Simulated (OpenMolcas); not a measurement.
**At⁶⁺: effect of the active space**

| Quantity | Value |
| --- | --- |
| Program | OpenMolcas |
| Method | CASSCF or its RAS form |
| Basis | ANO-RCC-VQZP |
| Scalar Hamiltonian | DKH2, point nucleus |
| Spin-orbit coupling | RASSI with atomic mean-field integrals over the reference wave functions, term energies averaged over their components |

A. 1 electron in 4 orbitals (6s 6p); 2S+1 = 2 even, 1 root; 2S+1 = 2 odd, 3 roots; cost of the order of 13 core-seconds
B. 1 electron in 9 orbitals (RAS2 6s 6p; RAS3 6d, at most 1 electron); 2S+1 = 2 even, 1 root; 2S+1 = 2 odd, 3 roots; cost roughly 23 core-seconds

Energies in cm-1 above 6s 2S 1/2.

```csv
Level,A,B
6s 2S 1/2,0.0,0.0
6p 2P* 1/2,115244,115244
6p 2P* 3/2,150133,150133
```

Between A and B no level of the table moves by more than 5 cm-1.

Spin-orbit splittings of 6p shells tend to come out small when the coupling is added on scalar orbitals. With one active electron the reference holds no correlation, so core polarisation is missing. With one active electron outside closed inactive shells, the extra shells (6d) add no correlation to the reference (holds for B). Levels of configurations outside the active space are missing.

* marks odd parity.

Hardware used for the timed runs behind this: one thread of Arm Neoverse V1 (where recorded). Some hosts were shared with other jobs.
